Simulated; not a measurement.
Geometry (Å), basis def2-TZVPD:
```xyz
2

In     0.00000     0.00000    -0.27270
O      0.00000     0.00000     1.67027
```

Output of a run of the program:

```
Functional definition: HSE06
integrals: 0.03 GiB planned
697 factors; their error is unknown
integrals: 0.06 GiB planned
50 factors; integrals over basis functions are off by at most 3.3e-4 eV
mean field: 0.33 GiB planned
mean field evaluation 1: about -7203.3127 eV, gradient 5.7e1 eV
mean field evaluation 2: about -6991.1233 eV, gradient 1.4e2 eV
mean field evaluation 4: about -7217.3985 eV, gradient 1.2e1 eV
mean field evaluation 8: about -7217.9364 eV, gradient 4.1e-1 eV
mean field evaluation 16: about -7217.9922 eV, gradient 6.9e-5 eV
mean field -7217.99216051 eV, -265.2563193681 hartree, gradient 2.2e-6 eV, S^2 0.767164; 1 other end points of the search recorded, 0 dependent functions left out
the calculation of the forces begins
reference -7217.99219976 eV, -265.2563208102 hartree; 15, 14 occupied and 81, 82 virtual orbitals, 697 factors
Total energy: -7217.99219976 eV, -265.2563208102 hartree
Atom 0 at    -0.000000    -0.000000    -0.272697 Å, force    -0.000000     0.000000     0.325684 eV/Å
Atom 1 at     0.000000     0.000000     1.670272 Å, force     0.000000    -0.000000    -0.325684 eV/Å
Dipole moment:     0.000000    -0.000000    -0.900949 e Å
```

Task: Write an input that produces this run.

Result: One answer among several that fit: 
Input:
```yaml
crystal:
  periodic: [false, false, false]
  atoms:
    - {symbol: In, position_ang: [-0.00000000, -0.00000000, -0.27269741]}
    - {symbol: O, position_ang: [0.00000000, 0.00000000, 1.67027163]}
basis:
  gaussian:
    orbitals: def2-TZVPD
hamiltonian:
  xc: {name: HSE06}
magnetization: {spin_polarized: true, initial_magnetization: 1}
output: {forces: true}
```
